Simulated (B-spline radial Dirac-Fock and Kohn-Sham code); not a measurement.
**Compton profile of Bk⁸⁶⁺**

System: Bk⁸⁶⁺, [Ne] 3s1.

These are calculated numbers from a B-spline atomic structure program; the model is the impulse approximation on Dirac-Fock densities. pz is in atomic units of momentum; subshell profiles are per electron, for a selection of subshells; open shells are spread over both j values by their weights.

```
  pz   J total   J 2s1/2   J 2p1/2   J 2p3/2   J 3s1/2
   0    0.1890    0.0241    0.0115    0.0140    0.0480
0.97    0.1883    0.0241    0.0115    0.0140    0.0475
 1.4    0.1877    0.0240    0.0115    0.0140    0.0470
 2.1    0.1860    0.0239    0.0115    0.0140    0.0456
   3    0.1831    0.0236    0.0115    0.0140    0.0432
 4.4    0.1769    0.0230    0.0115    0.0140    0.0383
 6.4    0.1659    0.0218    0.0115    0.0140    0.0299
 9.3    0.1487    0.0196    0.0114    0.0138    0.0180
  14    0.1253    0.0151    0.0112    0.0132   0.00690
  20    0.1032   0.00948    0.0103    0.0117   0.00442
  29   0.07198   0.00377   0.00822   0.00831   0.00349
  42   0.03799  0.000941   0.00492   0.00401  0.000861
  62   0.01587  0.000587   0.00187   0.00108  0.000152
  90  0.006402  0.000455  0.000498  0.000188  0.000129
 130  0.002358  0.000205  0.000107  2.43e-05  6.08e-05
```

J(0) = 0.1890. The 2p3/2 subshell gives the largest part, 30 %.

Mean momentum ⟨p⟩ by subshell (a.u.): 1s1/2 124, 2s1/2 44.7, 2p1/2 57.4, 2p3/2 44.8, 3s1/2 24.2.
